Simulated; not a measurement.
```yaml
crystal:
  periodic: [false, false, false]
  atoms:
    - {symbol: B, position_ang: [-2.001408, 0.827163, 0.598640]}
    - {symbol: C, position_ang: [-1.159670, -0.417541, 0.247496]}
    - {symbol: C, position_ang: [0.159276, -0.386331, -0.060842]}
    - {symbol: Ga, position_ang: [0.955926, -2.076534, -0.710692]}
    - {symbol: Ge, position_ang: [1.240612, 1.249007, 0.042371]}
    - {symbol: H, position_ang: [-3.196303, 0.775210, 0.635671]}
    - {symbol: H, position_ang: [-1.460946, 1.873559, 0.815462]}
    - {symbol: H, position_ang: [-1.668534, -1.384345, 0.177312]}
    - {symbol: H, position_ang: [2.343853, -2.101336, -1.440898]}
    - {symbol: H, position_ang: [0.094817, -3.371849, -0.485367]}
    - {symbol: H, position_ang: [1.133139, 1.921566, 1.419803]}
    - {symbol: H, position_ang: [2.707276, 0.835736, -0.185033]}
    - {symbol: H, position_ang: [0.851972, 2.255685, -1.053924]}
basis:
  gaussian: {orbitals: aug-pcseg-2, fitting: {mean_field: def2-universal-jkfit}}
hamiltonian: {xc: {name: wB97M-V}, dispersion: d4}
output: {forces: true}
```

```sh
$ dft run in.yaml --threads 4 --pin off --events-out ev --progress --plain --max-ram 10444MiB
```

Q: How does the program answer? (An estimate is asked.)

A: The calculation gave: The program refused the input.
```
Error: invalid value for `hamiltonian.dispersion`: no damping is tabulated for this functional; type it, or the functional that lends it
```
